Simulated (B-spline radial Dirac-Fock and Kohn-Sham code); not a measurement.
What relativity does to the binding energies of Pa⁸³⁺

System: Pa⁸³⁺ in the configuration 1s2 2s2 2p4.

Both columns are ΔSCF binding energies of the configuration average from a radial B-spline solver: non-relativistic Hartree-Fock with a point nucleus, and Dirac-Fock with a finite nucleus and the Coulomb interaction alone, averaged over the two j levels with weights 2j+1.

```tsv
shell	Hartree-Fock (eV)	Dirac-Fock (eV)	shift (eV)	shift (%)
1s	107909.8	123049.2	+15139.47	+14.03
2s	25407.1	29943.8	+4536.69	+17.86
2p	25052.1	26866.0	+1813.93	+7.24
```

Relativity binds 1s, 2s, 2p more strongly, among those listed most of all 2s in relative terms.

Values without a named source are computed, but for edge energies of neutral atoms, which are taken from tables.
